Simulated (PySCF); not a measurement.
PySCF job for H4O, SMILES [OH4+2], charge +2, PBE/def2-TZVPD. The structure is a stationary point at r2SCAN-D4/def2-TZVPD.

```python
import numpy as np
from pyscf import gto, scf, dft, lo
from pyscf.data import radii
from pyscf.prop.polarizability import rks as pol

mol = gto.M(
    atom='''
    O    -0.00000000   -0.00000000    0.00000000
    H    -0.60285127    0.60285127   -0.60285127
    H     0.60285127    0.60285127    0.60285126
    H     0.60285127   -0.60285127   -0.60285127
    H    -0.60285127   -0.60285126    0.60285128
    ''',
    basis='def2-TZVPD',
    charge=2,
    spin=0,
    symmetry=True,
    max_memory=1600,
    verbose=4,
)
mf = dft.RKS(mol, xc='pbe').density_fit(auxbasis='def2-universal-jkfit')
mf.grids.level = 3
mf.conv_tol = 1e-10
mf.max_cycle = 100
mf.kernel()
mf.analyze()

# [left out here: the lines that compute and print the populations, bond orders and multipoles]
```

It prints:

```
PySCF version 2.14.0

[INPUT] verbose = 4
[INPUT] num. atoms = 5
[INPUT] num. electrons = 10
[INPUT] charge = 2
[INPUT] spin (= nelec alpha-beta = 2S) = 0
[INPUT] symmetry True subgroup None
[INPUT] Mole.unit = angstrom
[INPUT] Symbol           X                Y                Z      unit          X                Y                Z       unit  Magmom
[INPUT]  1 O      0.000000000000   0.000000000000   0.000000000000 AA    0.000000000000   0.000000000000   0.000000000000 Bohr   0.0
[INPUT]  2 H     -0.602851270000   0.602851270000  -0.602851270000 AA   -1.139223794146   1.139223794146  -1.139223794146 Bohr   0.0
[INPUT]  3 H      0.602851270000   0.602851270000   0.602851260000 AA    1.139223794146   1.139223794146   1.139223775249 Bohr   0.0
[INPUT]  4 H      0.602851270000  -0.602851270000  -0.602851270000 AA    1.139223794146  -1.139223794146  -1.139223794146 Bohr   0.0
[INPUT]  5 H     -0.602851270000  -0.602851260000   0.602851280000 AA   -1.139223794146  -1.139223775249   1.139223813043 Bohr   0.0

nuclear repulsion = 18.0794406612043
point group symmetry = Td, use subgroup D2
symmetry origin: [ 0.00000000e+00  1.57477178e-09 -1.85037171e-17]
symmetry axis x: [ 1.00000000e+00  1.38231998e-09 -1.38232008e-09]
symmetry axis y: [-1.38231998e-09  1.00000000e+00  1.38232018e-09]
symmetry axis z: [ 1.38232008e-09 -1.38232018e-09  1.00000000e+00]
num. orbitals of irrep A = 22
num. orbitals of irrep B1 = 18
num. orbitals of irrep B2 = 18
num. orbitals of irrep B3 = 18
number of shells = 34
number of NR pGTOs = 99
number of NR cGTOs = 76
basis = def2-TZVPD
ecp = {}


******** <class 'pyscf.df.df_jk.DFSymAdaptedRKS'> ********
method = DFSymAdaptedRKS
initial guess = minao
damping factor = 0
level_shift factor = 0
DIIS = <class 'pyscf.scf.diis.CDIIS'>
diis_start_cycle = 1
diis_space = 8
diis_damp = 0
SCF conv_tol = 1e-10
SCF conv_tol_grad = None
SCF max_cycles = 100
direct_scf = False
XC library pyscf.dft.libxc version 7.1.2
    S. Lehtola, C. Steigemann, M. J. T. Oliveira, and M. A. L. Marques,  SoftwareX 7, 1–5 (2018)
XC functionals = pbe
    J. P. Perdew, K. Burke, and M. Ernzerhof,  Phys. Rev. Lett. 77, 3865 (1996)
    J. P. Perdew, K. Burke, and M. Ernzerhof,  Phys. Rev. Lett. 78, 1396 (1997)
    J. P. Perdew, K. Burke, and M. Ernzerhof,  Phys. Rev. Lett. 77, 3865 (1996)
    J. P. Perdew, K. Burke, and M. Ernzerhof,  Phys. Rev. Lett. 78, 1396 (1997)
radial grids:
    Treutler-Ahlrichs [JCP 102, 346 (1995); DOI:10.1063/1.469408] (M4) radial grids

becke partition: Becke, JCP 88, 2547 (1988); DOI:10.1063/1.454033
pruning grids: <function nwchem_prune>
grids dens level: 3
symmetrized grids: True
atomic radii adjust function: <function treutler_atomic_radii_adjust>
small_rho_cutoff = 0
Freeze 0 electrons in irreps []
    10 free electrons in irreps A B1 B2 B3
Set gradient conv threshold to 1e-05
Initial guess from minao.
tot grids = 53320
init E= -77.5851936964497
HOMO (B2) = -0.582641787333425  LUMO (A) = -0.0880989903623259  gap/eV = 13.45719
cycle= 1 E= -76.5540625199912  delta_E= 1.03  |g|=  0.2  |ddm|= 1.13
HOMO (B2) = -1.2583395149005  LUMO (A) = -0.635758274992469  gap/eV = 16.94130
cycle= 2 E= -76.5653109474046  delta_E= -0.0112  |g|= 0.0206  |ddm|= 0.249
HOMO (B2) = -1.2415757723145  LUMO (A) = -0.624088060917735  gap/eV = 16.80270
cycle= 3 E= -76.5653683150022  delta_E= -5.74e-05  |g|= 0.00135  |ddm|= 0.0209
HOMO (B2) = -1.24187297369008  LUMO (A) = -0.624070607521631  gap/eV = 16.81126
cycle= 4 E= -76.5653680557038  delta_E= 2.59e-07  |g|= 0.00172  |ddm|= 0.00108
HOMO (B2) = -1.24160882282605  LUMO (A) = -0.62396960446074  gap/eV = 16.80682
cycle= 5 E= -76.5653685239574  delta_E= -4.68e-07  |g|= 0.000128  |ddm|= 0.000656
HOMO (B2) = -1.24162264868172  LUMO (A) = -0.62397088167971  gap/eV = 16.80716
cycle= 6 E= -76.5653685264456  delta_E= -2.49e-09  |g|= 3.86e-07  |ddm|= 4.12e-05
HOMO (B2) = -1.24162266354614  LUMO (A) = -0.623970896678188  gap/eV = 16.80716
cycle= 7 E= -76.5653685264458  delta_E= -1.85e-13  |g|= 3.15e-08  |ddm|= 3.38e-07
HOMO (B2) = -1.24162267554954  LUMO (A) = -0.623970901050129  gap/eV = 16.80716
Extra cycle  E= -76.5653685264459  delta_E= -1.14e-13  |g|= 5.65e-08  |ddm|= 3.03e-08
converged SCF energy = -76.5653685264459
**** SCF Summaries ****
Total Energy =                         -76.565368526445923
Nuclear Repulsion Energy =              18.079440661204256
One-electron Energy =                 -132.434397672239726
Two-electron Energy =                   37.789588484589544
Two-electron Coulomb Energy =           47.105886159586717
DFT Exchange-Correlation Energy =       -9.316297674997173
HOMO-LUMO gap [eV] =                    16.807160861841428
Wave-function symmetry = A
occupancy for each irrep:      A   B1   B2   B3
                               2    1    1    1
**** MO energy ****
MO #1 (A #1), energy= -19.6169252710064 occ= 2
MO #2 (A #2), energy= -1.76245429959464 occ= 2
MO #3 (B1 #1), energy= -1.24162267667524 occ= 2
MO #4 (B3 #1), energy= -1.24162267667524 occ= 2
MO #5 (B2 #1), energy= -1.24162267554954 occ= 2
MO #6 (A #3), energy= -0.623970901050129 occ= 0
MO #7 (B1 #2), energy= -0.539763009617351 occ= 0
MO #8 (B2 #2), energy= -0.539763010273782 occ= 0
MO #9 (B3 #2), energy= -0.539763009617351 occ= 0
MO #10 (B1 #3), energy= -0.362157261223234 occ= 0
MO #11 (B2 #3), energy= -0.362157261481151 occ= 0
MO #12 (B3 #3), energy= -0.362157261223234 occ= 0
MO #13 (A #4), energy= -0.312826884487746 occ= 0
MO #14 (A #5), energy= -0.312826884028724 occ= 0
MO #15 (A #6), energy= -0.235859435690983 occ= 0
MO #16 (B1 #4), energy= -0.169563702592963 occ= 0
MO #17 (B3 #4), energy= -0.169563702592966 occ= 0
MO #18 (B2 #4), energy= -0.169563702462326 occ= 0
MO #19 (A #7), energy= -0.11065239384547 occ= 0
MO #20 (B2 #5), energy= -0.097293595583777 occ= 0
MO #21 (B1 #5), energy= -0.0972935951434761 occ= 0
MO #22 (B3 #5), energy= -0.0972935951435064 occ= 0
MO #23 (B1 #6), energy= -0.0971307243616545 occ= 0
MO #24 (B2 #6), energy= -0.097130724242607 occ= 0
MO #25 (B3 #6), energy= -0.0971307243616572 occ= 0
MO #26 (A #8), energy= -0.0246537834557134 occ= 0
MO #27 (A #9), energy= -0.0246537830508381 occ= 0
MO #28 (B1 #7), energy= 0.0796741080575238 occ= 0
MO #29 (B3 #7), energy= 0.0796741080574115 occ= 0
MO #30 (B2 #7), energy= 0.0796741101443159 occ= 0
MO #31 (A #10), energy= 0.109170891232012 occ= 0
MO #32 (B2 #8), energy= 0.112743259991949 occ= 0
MO #33 (B1 #8), energy= 0.112743261845712 occ= 0
MO #34 (B3 #8), energy= 0.112743261845793 occ= 0
MO #35 (B1 #9), energy= 0.283795535707355 occ= 0
MO #36 (B3 #9), energy= 0.283795535707232 occ= 0
MO #37 (B2 #9), energy= 0.283795536853199 occ= 0
MO #38 (A #11), energy= 0.379061654277052 occ= 0
MO #39 (A #12), energy= 0.842310081178937 occ= 0
MO #40 (A #13), energy= 0.842310081753399 occ= 0
MO #41 (B1 #10), energy= 0.924261136391472 occ= 0
MO #42 (B3 #10), energy= 0.924261136391474 occ= 0
MO #43 (B2 #10), energy= 0.924261137367242 occ= 0
MO #44 (B2 #11), energy= 0.934220881029746 occ= 0
MO #45 (B1 #11), energy= 0.934220882232955 occ= 0
MO #46 (B3 #11), energy= 0.934220882232966 occ= 0
MO #47 (B1 #12), energy= 1.38133110437315 occ= 0
MO #48 (B3 #12), energy= 1.38133110437311 occ= 0
MO #49 (B2 #12), energy= 1.38133110517103 occ= 0
MO #50 (A #14), energy= 1.5907915498701 occ= 0
MO #51 (B1 #13), energy= 1.790237698803 occ= 0
MO #52 (B3 #13), energy= 1.79023769880297 occ= 0
MO #53 (B2 #13), energy= 1.79023770084564 occ= 0
MO #54 (A #15), energy= 1.84810497319123 occ= 0
MO #55 (A #16), energy= 1.84810497882201 occ= 0
MO #56 (B1 #14), energy= 2.06428290123728 occ= 0
MO #57 (B3 #14), energy= 2.06428290123717 occ= 0
MO #58 (B2 #14), energy= 2.06428290283106 occ= 0
MO #59 (A #17), energy= 2.25499366038102 occ= 0
MO #60 (A #18), energy= 2.79970251043104 occ= 0
MO #61 (B2 #15), energy= 3.09005354299154 occ= 0
MO #62 (B1 #15), energy= 3.09005355120622 occ= 0
MO #63 (B3 #15), energy= 3.09005355120619 occ= 0
MO #64 (B2 #16), energy= 4.55388673437071 occ= 0
MO #65 (B1 #16), energy= 4.55388673601976 occ= 0
MO #66 (B3 #16), energy= 4.55388673601976 occ= 0
MO #67 (B1 #17), energy= 4.81024790426246 occ= 0
MO #68 (B3 #17), energy= 4.81024790426244 occ= 0
MO #69 (B2 #17), energy= 4.81024790713746 occ= 0
MO #70 (A #19), energy= 5.61700968123729 occ= 0
MO #71 (A #20), energy= 5.61700968284067 occ= 0
MO #72 (A #21), energy= 5.66648379315998 occ= 0
MO #73 (B1 #18), energy= 6.06552227722716 occ= 0
MO #74 (B3 #18), energy= 6.06552227722715 occ= 0
MO #75 (B2 #18), energy= 6.06552228297561 occ= 0
MO #76 (A #22), energy= 42.641800378882 occ= 0
 ** Mulliken pop on meta-lowdin orthogonal AOs  **
 ** Mulliken pop  **
pop of  0 O 1s            1.99993
pop of  0 O 2s            1.49117
pop of  0 O 3s            0.00054
pop of  0 O 4s            0.00151
pop of  0 O 5s            0.00025
pop of  0 O 6s            0.00000
pop of  0 O 2px           1.54987
pop of  0 O 2py           1.54987
pop of  0 O 2pz           1.54987
pop of  0 O 3px           0.00562
pop of  0 O 3py           0.00562
pop of  0 O 3pz           0.00562
pop of  0 O 4px           0.00141
pop of  0 O 4py           0.00141
pop of  0 O 4pz           0.00141
pop of  0 O 5px           0.00014
pop of  0 O 5py           0.00014
pop of  0 O 5pz           0.00014
pop of  0 O 3dxy          0.00280
pop of  0 O 3dyz          0.00280
pop of  0 O 3dz^2         0.00000
pop of  0 O 3dxz          0.00280
pop of  0 O 3dx2-y2       0.00000
pop of  0 O 4dxy          0.00005
pop of  0 O 4dyz          0.00005
pop of  0 O 4dz^2         0.00000
pop of  0 O 4dxz          0.00005
pop of  0 O 4dx2-y2       0.00000
pop of  0 O 5dxy          0.00075
pop of  0 O 5dyz          0.00075
pop of  0 O 5dz^2         0.00000
pop of  0 O 5dxz          0.00075
pop of  0 O 5dx2-y2       0.00000
pop of  0 O 4f-3          0.00007
pop of  0 O 4f-2          0.00103
pop of  0 O 4f-1          0.00004
pop of  0 O 4f+0          0.00012
pop of  0 O 4f+1          0.00004
pop of  0 O 4f+2          0.00000
pop of  0 O 4f+3          0.00007
pop of  1 H 1s            0.43170
pop of  1 H 2s            0.00769
pop of  1 H 3s            0.00736
pop of  1 H 2px           0.00126
pop of  1 H 2py           0.00126
pop of  1 H 2pz           0.00126
pop of  1 H 3px           0.00176
pop of  1 H 3py           0.00176
pop of  1 H 3pz           0.00176
pop of  2 H 1s            0.43170
pop of  2 H 2s            0.00769
pop of  2 H 3s            0.00736
pop of  2 H 2px           0.00126
pop of  2 H 2py           0.00126
pop of  2 H 2pz           0.00126
pop of  2 H 3px           0.00176
pop of  2 H 3py           0.00176
pop of  2 H 3pz           0.00176
pop of  3 H 1s            0.43170
pop of  3 H 2s            0.00769
pop of  3 H 3s            0.00736
pop of  3 H 2px           0.00126
pop of  3 H 2py           0.00126
pop of  3 H 2pz           0.00126
pop of  3 H 3px           0.00176
pop of  3 H 3py           0.00176
pop of  3 H 3pz           0.00176
pop of  4 H 1s            0.43170
pop of  4 H 2s            0.00769
pop of  4 H 3s            0.00736
pop of  4 H 2px           0.00126
pop of  4 H 2py           0.00126
pop of  4 H 2pz           0.00126
pop of  4 H 3px           0.00176
pop of  4 H 3py           0.00176
pop of  4 H 3pz           0.00176
 [note: PySCF takes these on meta-Lowdin orbitals]
 ** Mulliken atomic charges  **
charge of    0O =     -0.17673
charge of    1H =      0.54418
charge of    2H =      0.54418
charge of    3H =      0.54418
charge of    4H =      0.54418

WARN: System has nonzero charge 2; the dipole moment is origin-dependent.
Location of origin: [0. 0. 0.]

Dipole moment(X, Y, Z, Debye): -0.00000,  0.00000, -0.00000
Mulliken charges [-0.3542  0.5885  0.5885  0.5885  0.5885] spin [0. 0. 0. 0. 0.]
lowdin charges [0.5959 0.351  0.351  0.351  0.351 ] spin [0. 0. 0. 0. 0.]
meta_lowdin charges [-0.1767  0.5442  0.5442  0.5442  0.5442] spin [0. 0. 0. 0. 0.]
IAO charges [-0.2748  0.5687  0.5687  0.5687  0.5687] spin [0. 0. 0. 0. 0.]
bond order O1-H2: Mayer 0.650, Wiberg (Lowdin) 0.867
bond order O1-H3: Mayer 0.650, Wiberg (Lowdin) 0.867
bond order O1-H4: Mayer 0.650, Wiberg (Lowdin) 0.867
bond order O1-H5: Mayer 0.650, Wiberg (Lowdin) 0.867
dipole / D [-0.  0. -0.] traceless quadrupole (Buckingham) / D A [[ 0. -0. -0.]
 [-0. -0. -0.]
 [-0. -0.  0.]]
ESP charges [-0.7126  0.6781  0.6781  0.6781  0.6781]
Isotropic polarizability 6.17176339498
Polarizability anisotropy 1.73914793677e-08
```

Self-consistency was reached.

Cost: very roughly 2.3 core-seconds.
